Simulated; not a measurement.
The input:
Input:
```yaml
crystal:
  periodic: [false, false, false]
  atoms:
    - {symbol: Ge, position_ang: [-0.00000000, -0.00000000, -0.74753997]}
    - {symbol: Cl, position_ang: [0.00000000, 0.00000000, 1.40713406]}
basis:
  gaussian:
    orbitals: STO-3G
hamiltonian:
  xc: blyp
magnetization: {spin_polarized: true, initial_magnetization: 1}
```

Q: Predict the <S^2> from BLYP/STO-3G.

A: 0.880

Q: Give the total energy at the level BLYP/STO-3G.

A: -2508.0270 Eh

Q: Predict the number of basis functions from BLYP/STO-3G.

A: 27
